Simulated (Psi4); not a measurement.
The aim was a calculation of COS (SMILES O=C=S), singlet, geometry from GFN2-xTB with MN15/pcseg-1 (Psi4).

The Psi4 input:
```
memory 2 GB

molecule mol {
0 1
O    -0.000000   -0.000000   -1.666869
C    -0.000000   -0.000000   -0.512825
S     0.000000    0.000000    1.025744
}

set {
  basis pcseg-1
  reference rks
  maxiter 2
}

energy('mn15')
print_variables()
```

What the program printed (banner, timings and long lists left out):

```
     A2         3       3
     B1        10      10
     B2        10      10
   -------------------------
    Total      46      46
   -------------------------

  ==> Iterations <==

                           Total Energy        Delta E     RMS |[F,P]|

   @DF-RKS iter SAD:  -510.96966974049923   -5.10970e+02   0.00000e+00
   @DF-RKS iter   1:  -511.19504492001516   -2.25375e-01   1.77659e-02 DIIS/ADIIS
   @DF-RKS iter   2:  -510.96476179163619    2.30283e-01   3.32541e-02 DIIS/ADIIS

PsiException: Could not converge SCF iterations in 2 iterations.

  Failed to converge.

Traceback (most recent call last):
  File "psi4", line 375, in <module>
  File "<string>", line 25, in <module>
  File "site-packages/psi4/driver/driver.py", line 533, in energy
  File "site-packages/psi4/driver/procrouting/proc.py", line 2760, in run_scf
  File "site-packages/psi4/driver/procrouting/proc.py", line 2047, in scf_helper
  File "site-packages/psi4/driver/procrouting/scf_proc/scf_iterator.py", line 93, in scf_compute_energy
  File "site-packages/psi4/driver/procrouting/scf_proc/scf_iterator.py", line 86, in scf_compute_energy
  File "site-packages/psi4/driver/procrouting/scf_proc/scf_iterator.py", line 609, in scf_iterate

psi4.driver.p4util.exceptions.SCFConvergenceError: Could not converge SCF iterations in 2 iterations.

Printing out the relevant lines from the Psithon --> Python processed input file:
    ""","mol")
    core.IO.set_default_namespace("mol")
    core.set_global_option("BASIS", "pcseg-1")
    core.set_global_option("REFERENCE", "rks")
    core.set_global_option("MAXITER", 2)
--> energy('mn15')
    print_variables()

!-----------------------------------------------------!
!                                                     !
!  Could not converge SCF iterations in 2 iterations. !
!                                                     !
!-----------------------------------------------------!
```

### Question
Find the mistake and give the fix.

### Answer
maxiter is too small. The run doesn't converge: `Could not converge SCF iterations in 2 iterations.`. Mend: leave the default.
```diff
   reference rks
-  maxiter 2
 }
```
The mended run converges to -511.29136 Eh.
